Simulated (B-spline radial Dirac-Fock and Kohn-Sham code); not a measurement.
L3 emission of Cm

System: the Cm atom, [Rn] 5f7 6d1 7s2.

The run's input, task.json:

```json
{"items": [{
  "Z": 96,
  "q": 0,
  "cfg": [[1, 0, 2], [2, 0, 2], [2, 1, 6], [3, 0, 2], [3, 1, 6], [3, 2, 10], [4, 0, 2], [4, 1, 6], [4, 2, 10], [4, 3, 14], [5, 0, 2], [5, 1, 6], [5, 2, 10], [5, 3, 7], [6, 0, 2], [6, 1, 6], [6, 2, 1], [7, 0, 2]],
  "A": 247,
  "rrms": 5.8153,
  "do": ["binding", "quiet", "decay"],
  "holes": ["K", "L1", "L2", "L3", "M1", "M2", "M3", "M4", "M5", "N1", "N2", "N3", "N4", "N5", "N6", "N7"]
}]}
```

Run with: `python xray_run.py task.json out`

These are calculated numbers from a radial B-spline solver; the model is one-electron (LDA, Dirac) transition rates at Dirac-Fock energies.

```
 line  multipole  energy (eV)  width (meV)  share (%)  tabulated share (%)
L3-M1         E1      12624.3          210       4.80                 4.91
L3-M2         E2      13022.9         2.76     0.0632                    –
L3-M3         E2      14122.9         2.53     0.0578                    –
L3-M4         E1      14742.7          331       7.59                 7.58
L3-M5         E1      14957.7         2910       66.6                 66.4
L3-N1         E1      17278.1         54.2       1.24                 1.26
L3-N4         E1      18045.4         67.3       1.54                 1.56
L3-N5         E1      18098.9          621       14.2                 14.3
L3-N6         E2      18481.4         1.03     0.0236                    –
L3-N7         E2      18495.4         5.66      0.130                    –
L3-O1         E1      18580.2         14.5      0.332                0.333
L3-O4         E1      18840.4         13.8      0.315                    –
L3-O5         E1      18851.3          127       2.91                    –
L3-P1         E1      18914.5         3.00     0.0688                    –
L3-P5         E1      18974.1        0.962     0.0220                    –
```

The listed lines hold 99.9 % of the radiative rate. The radiative width is 4.37 eV in the length form and 4.43 eV in the velocity form; the two differ because the transition energies are not eigenvalue differences of the potential that gave the orbitals. Tabulated shares: Scofield radiative rates as tabulated in xraylib 4.2.
